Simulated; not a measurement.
Species: U3+. Configuration: [Rn] 5f0.5 7s0.5 7p2 (fractional occupations, a model configuration).

All-electron calculation, Dirac Kohn-Sham, BLYP, spin-unpolarised, spherical densities, finite nucleus; open shells fill j = l - 1/2 first; Fermi nuclear charge, rms radius 5.8571 fm. Program: a radial shooting solver on a logarithmic mesh with Libxc functionals.

Energy parts (hartree):
part                       energy
total                 -28063.6819
kinetic                34318.2656
electron-nucleus      -72236.0618
Hartree                10332.1151
exchange-correlation    -478.0007

Orbitals (lengths in bohr, moments of r in powers of bohr; <r^-3> diverges for s and p1/2; r(max) is where P^2 peaks):
| orbital | occ. | eigenvalue (hartree) | r(max) | <r^-3> | <r^4> |
|---|---|---|---|---|---|
| 1s1/2 | 2 | -4251.780 | 0.008131 | - | 1.964e-07 |
| 2s1/2 | 2 | -795.4376 | 0.04858 | - | 0.00002664 |
| 2p1/2 | 2 | -767.9327 | 0.03464 | - | 0.00001520 |
| 2p3/2 | 4 | -627.2781 | 0.04357 | 35340 | 0.00002871 |
| 3s1/2 | 2 | -201.9961 | 0.1371 | - | 0.0009473 |
| 3p1/2 | 2 | -189.2979 | 0.1268 | - | 0.0008020 |
| 3p3/2 | 4 | -156.8939 | 0.1446 | 8764 | 0.001275 |
| 3d3/2 | 4 | -136.4586 | 0.1112 | 1559 | 0.0008070 |
| 3d5/2 | 6 | -129.8820 | 0.1159 | 1200 | 0.0009215 |
| 4s1/2 | 2 | -52.63523 | 0.3051 | - | 0.01924 |
| 4p1/2 | 2 | -46.87839 | 0.3009 | - | 0.01957 |
| 4p3/2 | 4 | -38.42734 | 0.3353 | 2311 | 0.02984 |
| 4d3/2 | 4 | -29.17145 | 0.3231 | 385.7 | 0.03135 |
| 4d5/2 | 6 | -27.61655 | 0.3330 | 288.8 | 0.03523 |
| 4f5/2 | 6 | -15.45687 | 0.2833 | 71.23 | 0.03767 |
| 4f7/2 | 8 | -15.05162 | 0.2876 | 66.66 | 0.03986 |
| 5s1/2 | 2 | -12.90465 | 0.6340 | - | 0.3460 |
| 5p1/2 | 2 | -10.65951 | 0.6521 | - | 0.4142 |
| 5p3/2 | 4 | -8.64531 | 0.7234 | 549.9 | 0.6322 |
| 5d3/2 | 4 | -5.32681 | 0.7811 | 76.51 | 1.048 |
| 5d5/2 | 6 | -5.02334 | 0.8042 | 56.67 | 1.184 |
| 5f5/2 | 0.5 | -1.52436 | 1.010 | 7.377 | 5.963 |
| 5f7/2 | 0 | -1.48419 | 1.026 | 6.823 | 6.399 |
| 6s1/2 | 2 | -3.09475 | 1.325 | - | 6.995 |
| 6p1/2 | 2 | -2.39503 | 1.429 | - | 10.28 |
| 6p3/2 | 4 | -1.99908 | 1.595 | 106.8 | 16.04 |
| 7s1/2 | 0.5 | -0.99182 | 2.840 | - | 138.9 |
| 7p1/2 | 2 | -0.79520 | 3.194 | - | 226.0 |
| 7p3/2 | 0 | -0.71076 | 3.525 | 23.55 | 323.4 |

The highest occupied level is 7p1/2 at -21.638 eV. The configuration is held as typed, so some empty levels lie below it. The electron density at the nucleus is 6.138e+06 e/bohr^3. Summed over all electrons, <r^2> = 73.25 bohr^2, which gives a Langevin (diamagnetic) susceptibility term of -58 x 10^-6 cm^3/mol. The density falls to 0.001 e/bohr^3 at r = 4.82 bohr.

Time and hardware: the run behind this needed 0.21 s of wall time on one thread (processor not recorded).
